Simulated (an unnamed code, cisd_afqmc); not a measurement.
Species: H3PO, charge 0, triplet.
wB97X-D3(BJ)/def2-SVP geometry:
```
P
H 1 1.4231
H 1 1.4231 2 93.79
H 1 1.4915 2 94.44 3 -94.75
O 4 1.4823 1 142.92 2 46.88
```
Charge 0, spin multiplicity 3.

Total energies in cc-pV(D+d)Z, 14 correlated electrons, 6 frozen orbitals. Radicals and triplets start from unrestricted determinants; spin-orbit coupling is neglected. Cores are frozen in correlated methods. No relativity. AFQMC/CISD: phaseless, guided by CISD from CCSD amplitudes; bars are statistical, one sigma. Outlying blocks are dropped, and bars are widened where a walk drifts. Over all cases where full CI ran beside it in this data, AFQMC minus full CI had a median of +0.1 mEh and passed +0.4 mEh in a tenth of the cases. The UHF reference of H3OP (saddle point or complex, triplet) is spin-contaminated (<S^2> up to 0.04 over the pure value in the sets run).

```csv
method,program,energy (Eh),minus AFQMC/CISD (mEh)
HF,unnamed code,-417.23760,303.6 ± 0.2
MP2,unnamed code,-417.48755,53.6 ± 0.2
CCSD,unnamed code,-417.53388,7.3 ± 0.2
CCSD(T),unnamed code,-417.54015,1.0 ± 0.2
AFQMC/CISD,cisd_afqmc,-417.5412 ± 0.0002,0.0
```

The unnamed code is a program for electronic structure.
